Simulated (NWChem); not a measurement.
|  | SMILES | formula | geometry optimised at |
|---|---|---|---|
| A | [SH][Ga]([SH])[SH] | GaH3S3 | PBE-D3(BJ)/def2-SVP |
| B | [NH2][ZrH2][NH2] | ZrN2H6 | PBE0/def2-SVP |
| C | C[SiH2]C(F)F | C2H6F2Si | PBE0/def2-SVP |
| D | [TeH2] | H2Te | PBE0/def2-SVP |

### Question
Rank by lowest singlet excitation energy, lowest first, as NWChem gives it at PBE/def2-SVP, full TDDFT; def2 core potentials past Kr. Flexible species stand in one conformer each, which need not be the lowest.

### Answer
B (3.91 eV), D (4.16 eV), A (4.57 eV), C (7.12 eV)
